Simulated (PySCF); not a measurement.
C₆H₁₀FPS.
Z-matrix (Å and degrees, PBE0-D3(BJ)/def2-SVP geometry), rows numbered from 1:
```
C 
C   1  1.4900
C   2  1.3419  1  124.81
F   3  1.3338  2  122.78  1     0.98
C   3  1.4909  2  120.08  1  -178.24
P   5  1.8517  3  102.43  2   -14.42
C   6  1.8203  5  103.58  3   -86.34
S   6  1.9411  5  118.59  3   144.54
C   2  1.5048  1  121.24  3  -177.79
H   1  1.0980  2  111.29  3    -1.41
H   1  1.1030  2  110.97  3  -122.32
H   1  1.1027  2  110.76  3   119.28
H   5  1.1029  3  112.81  2   102.00
H   5  1.1012  3  113.00  2  -135.18
H   7  1.1002  6  110.97  5    49.18
H   7  1.0991  6  108.30  5   170.28
H   7  1.0990  6  108.54  5   -72.14
H   9  1.1029  2  113.13  1   -46.37
H   9  1.1034  2  112.80  1    75.61
```

All values: PBE0/pcSseg-1 (PySCF, non-relativistic), on one gas-phase PBE0-D3(BJ)/def2-SVP geometry that isn't relaxed in the solvent. The solvent is an IEF-PCM continuum (cavity from Bondi-type radii × 1.2). Specific hydrogen bonds and non-electrostatic terms are outside this model.

| run | E − E(gas) (kJ/mol) | HOMO (eV) | HOMO–LUMO gap (eV) | dipole (D) |
| --- | --- | --- | --- | --- |
| gas | 0.00 | -6.54 | 6.58 | 3.95 |
| P | -26.85 | -6.78 | 7.03 | 5.16 |
| Q | -16.97 | -6.68 | 6.86 | 4.70 |

**Question.** The runs were made in benzene and chloroform. Which run belongs to which solvent?

**Answer.** P = chloroform, Q = benzene. The dielectric constants are 2.271 (benzene), 4.711 (chloroform), and the energy falls further as ε rises. In this model the ground state sees the solvent through ε alone.

**Question.** How constant is the ratio of the lowering to (ε − 1)/(2ε + 1)?

**Answer.** 
```tsv
solvent	(ε − 1)/(2ε + 1)	E − E(gas) (kJ/mol)	ratio (kJ/mol)	polarisation term (kJ/mol)
benzene	0.229	-16.97	-74.0	-18.82
chloroform	0.356	-26.85	-75.4	-31.60
```

The ratio changes by +1.9 % in size from benzene to chloroform. The polarisation term is half the interaction of the solute with the induced surface charges.

Timing: 3 timed runs behind this (PBE0/pcSseg-1 NMR shielding; inputs of 19 atoms) needed 44 to 46 s of wall time each, on one thread of Arm Neoverse V2. The hosts were shared with other jobs.
